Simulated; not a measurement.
Program: an electronic-structure code. Geometries: PBE0-D4/def2-TZVP. ΔE: electronic, gas phase. CCSD(T)/CBS is the MP2 limit (def2-TZVPP, def2-QZVPP) plus CCSD(T) − MP2 in def2-TZVPP, frozen cores. DFT in def2-TZVPP. B3LYP here is the variant with VWN-RPA as its local correlation; programs differ in this. Each species was taken in one conformer, which may not be the lowest.

`BC(C=O)[SiH2]Cl` + `OC(F)[SiH3]` → `O=COC(F)[SiH3]` + `BC[SiH2]Cl`  (substitution at a C–C bond)

| level | ΔE (kcal/mol) | difference from CCSD(T)/CBS |
| --- | --- | --- |
| PBE-D4 | -9.6 | -0.9 |
| r2SCAN-D4 | -10.7 | -2.0 |
| PBE0-D4 | -9.6 | -0.9 |
| B3LYP-D4 | -9.8 | -1.1 |
| ωB97X-V | -10.3 | -1.6 |
| ωB97M-V | -9.6 | -0.9 |
| B2PLYP | -10.6 | -1.9 |
| PBE | -10.5 | -1.8 |
| r2SCAN | -10.9 | -2.2 |
| PBE0 | -10.3 | -1.6 |
| B3LYP | -11.2 | -2.5 |
| HF/def2-TZVPP | -12.0 | -3.3 |
| MP2/def2-TZVPP | -8.9 | -0.2 |
| SCS-MP2/def2-TZVPP | -9.3 | -0.6 |
| CCSD/def2-TZVPP | -9.3 | -0.6 |
| CCSD(T)/def2-TZVPP | -9.3 | -0.6 |
| HF/def2-QZVPP | -12.0 | -3.3 |
| MP2/def2-QZVPP | -8.5 | 0.2 |
| SCS-MP2/def2-QZVPP | -8.9 | -0.2 |
| HF/CBS(def2) | -12.0 | -3.3 |
| MP2/CBS(def2) | -8.2 | 0.5 |
| CCSD/CBS(def2) | -8.7 | 0.0 |
| CCSD(T)/CBS | -8.7 | 0 |

Largest T1 diagnostic among the species: 0.015.

The D4 term adds +1.4 kcal/mol with B3LYP and +0.7 kcal/mol with PBE0; it sums over pairs of atoms, weighted by their polarisabilities, and B3LYP, whose exchange is more repulsive, gets the larger term. In def2-TZVPP, CCSD(T) changes the Hartree–Fock value by +2.6 kcal/mol (the triples alone add +0.0 kcal/mol) and MP2 changes it by +3.1 kcal/mol.

CCSD(T)/CBS has its own doubt, a few kJ/mol and more with outer-core shells, so smaller differences from it don't rank the levels.

Wall times of runs on species here (9 to 12 atoms): PBE-D4/def2-TZVPP single point (4 runs), 2.9 to 3.9 s each; B3LYP-D4/def2-TZVPP single point (4 runs), 4.9 to 8.5 s each; wB97X-V/def2-TZVPP single point (4 runs), 9 to 13 s each; wB97M-V/def2-TZVPP single point (4 runs), 13 to 19 s each; PBE0-D4/def2-TZVP relaxation (4 runs), 28 to 72 s each; CCSD(T)/def2-TZVPP single point (4 runs), 1.7 to 6.5 min each. They ran on 2 to 4 threads of Arm Neoverse V1. The hosts were shared with other jobs. The program was a development build.
